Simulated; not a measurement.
Reactions of BrFH2Sn (`[F][SnH2][Br]`).

Computed with an electronic-structure code on PBE0-D4/def2-TZVP structures; ΔE is electronic, products minus reactants. CBS: MP2 limit from def2 TZ/QZ plus the TZ coupled-cluster correction, frozen cores. This one scheme is used for every species, atoms too. Functionals use def2-TZVPP. No spin–orbit coupling; open shells (•) take unrestricted orbitals. Spin–orbit coupling would lower the free atoms: a little for F; clearly for Br; strongly for Sn. def2 core potentials past Kr. Bonds to Br, I, Mg, Sn are less sure, by a few kJ/mol each and by 10 to 20 or more in all where they break to atoms, as the def2 sets lack core-valence functions. Scalar relativity is left out up to krypton. Each species was taken in one conformer, which may not be the lowest.

| reaction | revPBE-D4 (kJ/mol) |
| --- | --- |
| `[F][SnH2][Br]` → Br• + F• + 2 H• + Sn• | 1240 |
| `[F][SnH2][Br]` + `C[CH2][Mg][O]C` → `[CH3][SnH]([F])[Br]` + `C[CH2][Mg][OH]` | -94 |
| `[F][SnH2][Br]` + HCl → `[Cl][SnH2][Br]` + H–F | -32 |
| `[F][SnH2][Br]` + CH₃OH → `C[O][SnH2][Br]` + H–F | 32 |
| `[F][SnH2][Br]` + `C#CB(F)F` → `C#[C][SnH2][F]` + `FB(F)Br` | 69 |
| `[F][SnH2][Br]` + `N#Cc1ccccc1` → `N#[C][SnH2][F]` + `Brc1ccccc1` | 140 |
| `[F][SnH2][Br]` + `OB(F)CF` → `F[CH2][SnH2][Br]` + `OB(F)F` | -39 |
| `[F][SnH2][Br]` + NH₃ → `[NH2][SnH2][Br]` + H–F | 63 |
| `[F][SnH2][Br]` + H₂ → `[Br][SnH3]` + H–F | 42 |
| `[F][SnH2][Br]` + `FC(Br)I` → `[F][SnH]([Br])[Br]` + `FCI` | -155 |

**Question.** Give the CCSD(T)/CBS values in the same order. (An estimate is asked.)

**Answer.** The program gave: 1306, -106, -38, 26, 66, 136, -45, 56, 36, -171 kJ/mol.

Largest T1 diagnostic: 0.014, for `N#[C][SnH2][F]`.

Wall times of runs on species here (2 to 13 atoms): revPBE-D4/def2-TZVPP single point (25 runs), 0.1 to 4.9 s each on 2 to 4 threads, plus one NVIDIA H100 GPU for 2 of the runs; PBE0-D4/def2-TZVP vibrational analysis (25 runs), 0.15 s to 3.2 min each on 2 to 4 threads, plus one NVIDIA H100 GPU for 2 of the runs. They ran on various AMD EPYC, Arm Neoverse and Intel Xeon processors (where recorded). Some hosts and some GPUs were shared, so the times are rough. The program was a development build.
